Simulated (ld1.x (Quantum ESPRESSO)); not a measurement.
Building the TM potential for tellurium (Te) (revPBE, non-relativistic).

ld1.x (Quantum ESPRESSO) 7.5 was run on this input:

```
&input
   title='Te', zed=52., rel=0, dft='REVPBE', iswitch=3,
   config='[Kr] 4d10 5s1.5 5p4.5',
   nld=3, rlderiv=2.05, eminld=-5.0, emaxld=5.0, deld=0.02
 /
 &inputp
   pseudotype=2, tm=.true., lloc=0,
   nlcc=.false.,
   file_pseudopw='Te.UPF', file_wfcaegen='ae.wfc', file_wfcncgen='nc.wfc', file_beta='beta', file_chi='chi'
 /
3
5P  2  1   4.50   0.00  0.95  0.95  0.0
4D  3  2  10.00   0.00  1.15  1.15  0.0
5S  1  0   1.50   0.00  1.90  1.90  0.0
 &test
   configts(1)='4d10 5s1.5 5p4.5'
 /
```

Command:

```bash
ld1.x < Te.in > Te.out
```

Output (shortened: banner, matrices, multipoles, cross overlaps and the repeated all-electron block are left out):

```
[... start of the log left out ...]
       Warning: n=3, l=2 expected 0 nodes, found 1
       Setting wfc to zero for this iteration
       (This warning will only be printed once per wavefunction)

     Message from routine run_pseudo:
     Warning: convergence not achieved
     Computing logarithmic derivative in   2.04936
     Computing the partial wave expansion
       no projector for channel:   0
     R is outside the sphere for l=    1 j= 0.00
     R is outside the sphere for l=    2 j= 0.00

     ---------------------- Testing the pseudopotential ----------------------

     Te

     atomic number is 52.00   valence charge is 16.00
     dft =REVPBE   lsd =0 sic =0 latt =0  beta=0.20 tr2=1.0E-14
     mesh =1245 r(mesh) =  99.36066 xmin = -7.00 dx = 0.01250

     n l     nl             e AE (Ry)        e PS (Ry)    De AE-PS (Ry)
     3 2     4D   1(10.00)       -3.25411       -0.29287       -2.96124  !
     1 0     5S   1( 1.50)       -1.04493       -0.00000       -1.04493  !
     2 1     5P   1( 4.50)       -0.45759       -0.45759        0.00000

     eps = 5.9E-01  iter =201

     Etot =  -13227.696215 Ry,   -6613.848107 Ha, -179971.975419 eV
     Etotps =    -7.464597 Ry,      -3.732298 Ha,    -101.561011 eV

     Ekin =      17.752648 Ry,       8.876324 Ha,     241.537075 eV
     Encl =     -25.858654 Ry,     -12.929327 Ha,    -351.824914 eV
     Ehrt =       3.095872 Ry,       1.547936 Ha,      42.121478 eV
     Ecxc =      -2.454462 Ry,      -1.227231 Ha,     -33.394650 eV

     ---------------------- End of pseudopotential test ----------------------
```

The run took about 2.4 s on one core of a shared server CPU.
